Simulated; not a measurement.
Reaction (redistribution): `[CH3][Ge@H]1[O][C@@H]1F` + `[Li][OH]` → `F[CH]1[O][GeH2]1` + `[Li][O]C`

Computed with an electronic-structure code on PBE0-D4/def2-TZVP structures; ΔE is electronic, products minus reactants. CCSD(T)/CBS adds triple-zeta CCSD(T) − MP2 to the extrapolated MP2 energy (def2 sets, frozen cores). DFT in def2-TZVPP. B3LYP here is the variant with VWN-RPA as its local correlation; programs differ in this. HSE06 is defined as in plane-wave codes. For Ge, Li outer-core shells are correlated without core-valence functions, which leaves a few kJ/mol of doubt a bond. Scalar relativity is left out up to krypton.

| level | ΔE (kcal/mol) | difference from CCSD(T)/CBS |
| --- | --- | --- |
| LDA (SPW92) | 19.8 | -4.0 |
| PBE-D4 | 20.6 | -3.2 |
| B3LYP-D4 | 20.4 | -3.4 |
| r2SCANh-D4 | 21.6 | -2.2 |
| CAM-B3LYP-D4 | 20.5 | -3.3 |
| B2PLYP | 21.3 | -2.5 |
| HSE06 | 20.7 | -3.1 |
| HF/def2-TZVPP | 18.8 | -5.0 |
| SCS-MP2/def2-TZVPP | 22.8 | -1.0 |
| HF/def2-QZVPP | 18.5 | -5.3 |
| CCSD(T)/CBS | 23.8 | 0 |

Largest T1 diagnostic among the species: 0.015.

In def2-TZVPP, CCSD(T) changes the Hartree–Fock value by +3.7 kcal/mol (the triples alone add +0.2 kcal/mol) and MP2 changes it by +5.9 kcal/mol. The D4 term adds +0.8 kcal/mol with B3LYP and +0.5 kcal/mol with PBE0; it sums over pairs of atoms, weighted by their polarisabilities, and B3LYP, whose exchange is more repulsive, gets the larger term. From BLYP to BHLYP (50 % exact exchange), in def2-TZVPP and without D4, ΔE moves by +1.0 kcal/mol.

CCSD(T)/CBS has its own doubt, a few kJ/mol and more with outer-core shells, so smaller differences from it don't rank the levels.

Wall-clock times of runs on species here (3 to 10 atoms): PBE-D4/def2-TZVPP single point (4 runs), 0.71 to 2.4 s each on 2 to 4 threads; B3LYP-D4/def2-TZVPP single point (4 runs), 0.71 to 4.3 s each on 2 to 4 threads; MP2/def2-QZVPP single point (2 runs), 14 to 19 s each on 4 threads; CCSD(T)/def2-QZVPP single point (2 runs), 3.2 to 78 s each on 2 threads. They ran on AMD EPYC 7R13 or Intel Xeon Platinum 8375C (where recorded). Some hosts were shared, so the times are rough. The program was a development build.
